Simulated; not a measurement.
A set of 12 reactions (ligand exchange), with CCSD(T)/CBS values in kJ/mol:

| reaction | ΔE |
| --- | --- |
| `CNC[TeH]` + `N[AsH2]` → `N[AsH][TeH]` + `CNC` | -99.1 |
| `[SiH3]C(Cl)Cl` + `CNC` → `CN(C)[SiH3]` + `ClCCl` | -52.7 |
| `F[SiH](Cl)[NH][GeH3]` + `F[SiH]1CN1` → `F[SiH]1C[N]1[GeH3]` + `N[SiH](F)Cl` | -13.8 |
| `C[CH2][AlH][AlH][SiH3]` + `[OH][Mg][OH]` → `[OH][Mg][O][SiH3]` + `C[CH2][AlH][AlH2]` | -111.8 |
| `O[SiH](O)O[SiH](O)F` + `N[Si](F)(F)F` → `O[SiH](O)N[Si](F)(F)F` + `O[SiH](O)F` | 55.7 |
| `FC([SiH3])SS` + `O[SiH](F)[SeH]` → `F[SiH]([SeH])O[SiH3]` + `FCSS` | -118.1 |
| `[F][Sn]([F])([F])[O][SiH3]` + `O=CO` → `O=CO[SiH3]` + `[OH][Sn]([F])([F])[F]` | 19.1 |
| `O/C=[C](\[AlH2])[SiH3]` + `[SiH3]SS` → `[SiH3]SS[SiH3]` + `O/C=[CH]\[AlH2]` | -46.1 |
| `BOC(B)O` + `N=CO` → `BOC=N` + `BOCO` | -140.7 |
| `F[Si]1([GeH3])CO1` + `BNC=C` → `B[N]([GeH3])C=C` + `F[SiH]1CO1` | 16.6 |
| `O[SiH2]C[SiH](O)Cl` + `C[SiH2]N` → `C[SiH2]N[SiH2]O` + `C[SiH](O)Cl` | -54.2 |
| `O[SiH](O)N[SiH](Cl)Cl` + `N[SiH](O)Cl` → `O[SiH](O)N[SiH](O)Cl` + `N[SiH](Cl)Cl` | -5.1 |

Isolated molecules relaxed with PBE0-D4/def2-TZVP; ΔE leaves out vibrations. CBS: MP2 limit from def2 TZ/QZ plus the TZ coupled-cluster correction, frozen cores. This one scheme is used for every species. Double bonds are as drawn, so ΔE can hold a change between cis and trans. Functionals use def2-TZVPP. B3LYP here is the variant with VWN-RPA as its local correlation; programs differ in this. def2 core potentials past Kr. For As, Ge, Mg, Se, Sn, Te outer-core shells are correlated without core-valence functions, which leaves a few kJ/mol of doubt a bond. Scalar relativity is left out up to krypton. Each species was taken in one conformer, which may not be the lowest. Close contacts that the SMILES don't draw, and that count in the energies: B···O 1.72 Å in `BOC(B)O`.

(1) Give the mean, mean absolute and largest difference (level minus CCSD(T)/CBS, kJ/mol) for: PBE0-D4, B3LYP-D4, ωB97X-V, ωB97M-V, B2PLYP, PBE, r2SCAN, HF/def2-TZVPP, SCS-MP2/def2-TZVPP, HF/def2-QZVPP, SCS-MP2/def2-QZVPP, HF/CBS(def2), MP2/CBS(def2), CCSD/CBS(def2). (Estimate.)

The largest T1 diagnostic in the set is 0.016, for `O=CO` (customary mark 0.02).

CCSD(T)/CBS is a level of theory with its own doubt, and the functionals carry their triple-zeta basis error, so these figures describe this set and don't rank the functionals.

Results:

(1) Computed: 
```
             level  mean  mean absolute  largest
           PBE0-D4   4.1            6.9     20.2
          B3LYP-D4  -0.4            2.6     10.3
           ωB97X-V   1.1            1.9      5.8
           ωB97M-V   0.9            2.3      5.5
            B2PLYP  -1.5            3.0      5.6
               PBE   6.5           10.6     29.0
            r2SCAN   2.1            4.8     15.0
     HF/def2-TZVPP  -9.1           12.9    -34.6
SCS-MP2/def2-TZVPP  -3.3            4.5    -12.6
     HF/def2-QZVPP  -9.6           13.9    -35.6
SCS-MP2/def2-QZVPP  -3.4            4.3    -13.7
      HF/CBS(def2)  -9.6           14.1    -35.7
     MP2/CBS(def2)  -1.9            2.6     -7.3
    CCSD/CBS(def2)  -1.1            2.0     -5.3
```

Wall-clock times of runs on species here (5 to 15 atoms): PBE0-D4/def2-TZVPP single point (47 runs), 0.6 to 14 s each on 2 to 8 threads, plus one NVIDIA H100 GPU for 7 of the runs; wB97X-V/def2-TZVPP single point (47 runs), 1.9 to 15 s each on 2 to 8 threads, plus one NVIDIA H100 GPU for 7 of the runs; wB97M-V/def2-TZVPP single point (47 runs), 2.6 to 23 s each on 2 to 8 threads, plus one NVIDIA H100 GPU for 7 of the runs; MP2/def2-QZVPP single point (41 runs), 5.5 to 44 s each on 2 to 8 threads, plus one NVIDIA H100 GPU for 7 of the runs; CCSD(T)/def2-TZVPP single point (47 runs), 2.9 s to 11 min each on 2 to 8 threads, plus one NVIDIA H100 GPU for 10 of the runs; PBE0-D4/def2-TZVP vibrational analysis (34 runs), 12 s to 4.2 min each on 2 to 8 threads, plus one NVIDIA H100 GPU for one of the runs. They ran on various AMD EPYC, Arm Neoverse and Intel Xeon processors (where recorded). Some hosts and some GPUs were shared, and the program was a development build.
